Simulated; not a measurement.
Values are calculated unless marked as measured or tabulated.
Kinetic energies: the exact non-interacting value of the Kohn-Sham orbitals and orbital-free approximations, in hartree. Species: Kr3+ [Ar] 3d10 4s2 4p3; S4+ [Ne] 3s2; Ra27+ [Kr] 4d10 4f14 5s1. Level of theory: non-relativistic Kohn-Sham, LDA (Slater exchange, Perdew-Wang correlation), spin-polarised, spherical densities, point nucleus (a radial shooting solver on a logarithmic mesh with Libxc functionals). Every spin shell is full or empty, so the densities are truly spherical. Functionals are evaluated on that one density, not self-consistently.

functional	Kr3+	S4+	Ra27+
exact	2745.17	391.751	22777.3
Thomas-Fermi	2583.5	363.00	21746
von Weizsacker	1273.1	241.07	7937.3
TF + vW	3856.6	604.07	29683
TF + vW/5	2838.1	411.21	23333
LC94	2745.8	392.46	22784
Perdew 92	2725.2	389.83	22629
LKT	3343.4	513.80	26355
Ernzerhof	2734.4	392.35	22677

Time and hardware: 3 timed runs behind this needed 0.17 to 0.31 s of wall time each, on one thread (processor not recorded).
